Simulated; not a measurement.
`F/C=C(\[SiH3])S`, relaxed with RKS PBE0-D4/def2-TZVP from a PBE-D4/def2-SVP geometry. The force threshold is 0.005 eV/Å; the program also tests the step.

Total charge 0; spin multiplicity 1.

Start:

```xyz
10

F     1.206    1.764   -0.373
C     1.281    0.415   -0.466
C     0.234   -0.354   -0.103
Si   -1.345    0.477    0.540
S     0.207   -2.121   -0.184
H     2.257    0.078   -0.857
H    -2.312   -0.612    0.912
H    -1.951    1.343   -0.527
H    -1.039    1.314    1.749
H     1.463   -2.303   -0.692
```

Task: How much energy does the relaxation release, and in how many steps? (An estimate is asked.)

Result: the program gave: 4.91 kJ/mol, in 6 steps, 1 of them rejected.

Task: Which bonds change most? (Best estimate.)

Result: The calculation gave: C2–C3 from 1.349 to 1.325 Å; S5–H10 from 1.368 to 1.346 Å; Si4–H8 from 1.502 to 1.483 Å; Si4–H9 from 1.502 to 1.483 Å.

Task: Give the relaxed structure. (Best estimate.)

Result: the program gave:
```xyz
10

F     1.212    1.743   -0.382
C     1.268    0.403   -0.465
C     0.230   -0.337   -0.102
Si   -1.338    0.476    0.538
S     0.213   -2.088   -0.179
H     2.223    0.059   -0.848
H    -2.283   -0.613    0.892
H    -1.936    1.333   -0.514
H    -1.039    1.291    1.740
H     1.450   -2.268   -0.680
```

Wall time of a run on this molecule (10 atoms): PBE0-D4/def2-TZVP relaxation, 21 s. It ran on 4 threads of Arm Neoverse V2. The host was shared, so the time is rough. The program was a development build.
